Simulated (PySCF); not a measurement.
C3H10BNS (SMILES CSBN(C)C), singlet, geometry from GFN2-xTB. Base run: PBE/6-31G (PySCF).

PySCF was given this input:
```python
from pyscf import gto, scf, dft, solvent

mol = gto.M(
    atom='''
B    -0.437613   -0.197474    0.880515
H    -0.831964   -0.416715    1.961779
N     0.213135    1.004705    0.638927
C     0.581416    1.889571    1.725114
C     0.592993    1.567226   -0.638967
H     1.663259    2.055856    1.725913
H     0.085736    2.859177    1.614164
H     0.293568    1.453915    2.677070
H     0.303199    2.621726   -0.672079
H     1.676317    1.510684   -0.793903
H     0.085971    1.053872   -1.448449
S    -0.811416   -1.547316   -0.260748
C     0.302946   -1.459585   -1.715819
H    -0.142618   -0.861424   -2.505305
H     0.412413   -2.482542   -2.062488
H     1.268765   -1.066329   -1.421759
''',
    basis='6-31g',
    charge=0,
    spin=0,
    verbose=4,
)

mf = dft.RKS(mol)
mf.xc = 'pbe'
mf.kernel()
```

Base: dipole (D) 3.62; HOMO-LUMO gap (eV) 4.94.

A changed run: ΔE vs base (kcal/mol) -3.78; dipole (D) 4.70; HOMO-LUMO gap (eV) 4.95.

Q: What was changed between the two runs?
A) model = COSMO; solvent = acetonitrile
B) model = ddCOSMO; solvent = acetonitrile
C) model = IEF-PCM; solvent = methanol
D) model = IEF-PCM; solvent = acetonitrile; lebedev_order = 11
E) model = IEF-PCM; solvent = 2-propanol

A: B, model = ddCOSMO; solvent = acetonitrile

The base is the gas phase, so ΔE is the electrostatic part of solvation at a fixed geometry, without cavity and dispersion terms.
